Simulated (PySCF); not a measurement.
## The 41-electron isoelectronic series, non-relativistic

Calculated with PySCF 2.14 from differences of total energies of unrestricted determinants, without spin-orbit coupling. Each ion has its own even-tempered basis scaled to its charge (17s12p9d4f3g for the first); frozen: [Ar] 3d10. Ionisation energies in eV.

| ion | configuration | UHF | LDA | PBE | PBE0 | r2SCAN | MP2 (outer shells) | NIST (with spin-orbit, Breit and QED) |
| --- | --- | --- | --- | --- | --- | --- | --- | --- |
| Rn⁴⁵⁺ | [Kr] 4d5 (6S) | 2378.5 | 2378.1 | 2378.1 | 2378.7 | 2379.2 | 2378.1 | 2357 ± 4 (t) |
| Ra⁴⁷⁺ | [Kr] 4d5 (6S) | 2565.8 | 2565.4 | 2565.4 | 2566.0 | 2566.6 | 2565.5 | 2544 ± 4 (t) |
| Th⁴⁹⁺ | [Kr] 4d5 (6S) | 2760.2 | 2759.8 | 2759.8 | 2760.4 | 2760.9 | 2759.8 | 2737 ± 4 (t) |
| U⁵¹⁺ | [Kr] 4d5 (6S) | 2961.3 | 2960.8 | 2960.8 | 2961.4 | 2962.0 | 2960.8 | 2938 ± 4 (t) |
| Pu⁵³⁺ | [Kr] 4d5 (6S) | 3169.3 | 3168.8 | 3168.8 | 3169.4 | 3170.0 | 3168.8 | 3146 ± 5 (t) |
| Cm⁵⁵⁺ | [Kr] 4d5 (6S) | 3384.1 | 3383.5 | 3383.5 | 3384.2 | 3384.8 | 3383.5 | 3360 ± 5 (t) |
| Cf⁵⁷⁺ | [Kr] 4d5 (6S) | 3605.9 | 3605.4 | 3605.4 | 3606.0 | 3606.6 | 3605.4 | 3581 ± 6 (t) |
| Fm⁵⁹⁺ | [Kr] 4d5 (6S) | 3834.5 | 3833.9 | 3833.9 | 3834.5 | 3835.1 | 3833.9 | 3810 ± 7 (t) |
| No⁶¹⁺ | [Kr] 4d5 (6S) | 4069.2 | 4068.6 | 4068.6 | 4069.2 | 4069.8 | 4068.6 | 4045 ± 12 (t) |
| Rf⁶³⁺ | [Kr] 4d5 (6S) | 4311.3 | 4310.6 | 4310.6 | 4311.3 | 4311.9 | 4310.6 | 4287 ± 19 (t) |

Each ion has its own basis, so a series isn't perfectly smooth.

NIST values marked (s) are semi-empirical, (t) theoretical. Open shells are high-spin determinants of the terms that Hund's rules give; for the heavier ions, far from LS coupling, these are not the ground levels.

All relativistic terms are absent from the calculated values; where these lie close to NIST, scalar and spin-orbit shifts of opposite sign can cancel.
